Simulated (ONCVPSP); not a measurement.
**Configuration tests for Ta (Z = 73) (ONCV)**

```json
{
  "Element": "tantalum (Ta)",
  "Generator": "ONCVPSP 4.0.1",
  "Type": "optimised norm-conserving Vanderbilt (ONCV)",
  "Functional": "PBE",
  "Relativity": "scalar-relativistic",
  "Frozen core": "[Kr] 4d10 4f14",
  "Valence charge": "13",
  "Reference configuration": "5s2 5p6 5d3 6s2",
  "Partial waves": "5s+6s: rc 2.10 bohr, ncon 5, nbas 9, qcut 6 1/bohr, 2 projectors; 5p: rc 1.60 bohr, ncon 3, nbas 7, qcut 6.9 1/bohr, 2 projectors, debl 0.7 Ha; 5d: rc 2.30 bohr, ncon 4, nbas 8, qcut 8 1/bohr, 2 projectors, debl 3.2 Ha",
  "Local potential": "polynomial inside 1.30 bohr (lpopt 5, dvloc0 6 Ha)",
  "Core correction": "polynomial model core, fcfact 0.5"
}
```

In the p channel the program set the typed energies aside and used -1.448, 0.250 Ha.

Energies are relative to the spin-unpolarised reference configuration 5s2 5p6 5d3 6s2; without spin polarisation the order of configurations can differ from experiment. Not all tests gave a result: 1 of 4 tests not solved or not reliable.

| valence configuration | charge | ΔE all-electron (eV) | error AE − PS (meV) |
| --- | --- | --- | --- |
| 5s2 5p6 5d3 6s1 | +1 | 8.468 | +2.8 |
| 5s2 5p6 5d2 6s0 | +3 | 47.044 | -46 |
| 5s2 5p6 5d3 6s1.5 | +0.5 | 3.461 | -1.8 |

Levels in the configuration 5s2 5p6 5d3 6s1.5:

```csv
level,all-electron (eV),pseudo (eV)
5s,-76.445,-76.462
5p,-42.855,-42.856
5d,-6.907,-6.906
6s,-8.441,-8.443
```

Timing: the ONCVPSP run behind this needed 9.7 s on one thread (processor not recorded). Launch command: `oncvpsp.x < Ta.dat > Ta.out`.
